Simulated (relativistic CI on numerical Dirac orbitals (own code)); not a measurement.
**Sensitivity of the levels of Db VII to α and to the nuclear radius**

Method of calculation: Dirac-Coulomb-Breit CI, separate exchange-only KLI orbitals for each configuration, derivatives by finite differences, unscaled Slater integrals, QED left out (own radial code, finite nucleus).

Configurations in the expansion (outside the closed core [Xe] 4f14 5d10 6s2): 5f¹³6p⁶, 5f¹⁴6p⁵, 5f¹³6p⁵6d, 5f¹²6p⁶6d, 5f¹²6p⁶7s, 5f¹⁴6p⁴6d, 5f¹³6p⁵6f, 5f¹³6p⁵7s. Levels of other configurations are missing.

With x = (α/α₀)² − 1 an excitation energy changes as ω = ω₀ + qx; K = 2q/ω₀ is the relative enhancement. Terms are leading LS components, so labels can repeat. The field-shift factor is F = δν/δ⟨r²⟩ for the transition from the lowest level.

Lowest level 5f¹³6p⁶ ²F°7/2.

| Level | ω₀ (cm⁻¹) | q (cm⁻¹) | K | F (GHz/fm²) |
| --- | --- | --- | --- | --- |
| 5f¹³6p⁶ ²F°5/2 | 26201.9 | 20960 | 1.6 | 12.8 |
| 5f¹⁴6p⁵ ²P°3/2 | 59721.3 | 127400 | 4.27 | -79.2 |
| 5f¹²6p⁶6d ⁴F9/2 | 225478.8 | -120600 | -1.07 | 175 |
| 5f¹²6p⁶6d ⁴F7/2 | 233236.1 | -117200 | -1.01 | 173 |
| 5f¹²6p⁶6d ²K15/2 | 233427.3 | -121900 | -1.04 | 170 |
| 5f¹²6p⁶6d ⁴G11/2 | 234335.0 | -120300 | -1.03 | 173 |
| 5f¹²6p⁶6d ²F5/2 | 236136.2 | -119600 | -1.01 | 174 |
| 5f¹²6p⁶6d ⁴G9/2 | 238781.5 | -115900 | -0.971 | 167 |
| 5f¹²6p⁶6d ⁴I13/2 | 239607.4 | -119600 | -0.999 | 172 |
| 5f¹²6p⁶6d ²I11/2 | 240738.5 | -117100 | -0.973 | 170 |
| 5f¹²6p⁶6d ²D3/2 | 247858.2 | -116900 | -0.943 | 179 |
| 5f¹²6p⁶6d ⁴K17/2 | 248055.3 | -109100 | -0.879 | 188 |
| 5f¹²6p⁶6d ⁴F7/2 | 248849.1 | -97410 | -0.783 | 181 |

At this charge configurations can still be misplaced by up to about 7 % of their energy. Levels and lines within the n = 5 or 6 shells can be off by up to 10 % or somewhat more, and those that change n by about 2 %, since core polarisation is missing. Levels that differ in their count of f electrons can be misplaced by several ten thousand cm⁻¹, since the correlation energy of f electrons is missing or only estimated; rates across such gaps can be off by orders of magnitude.
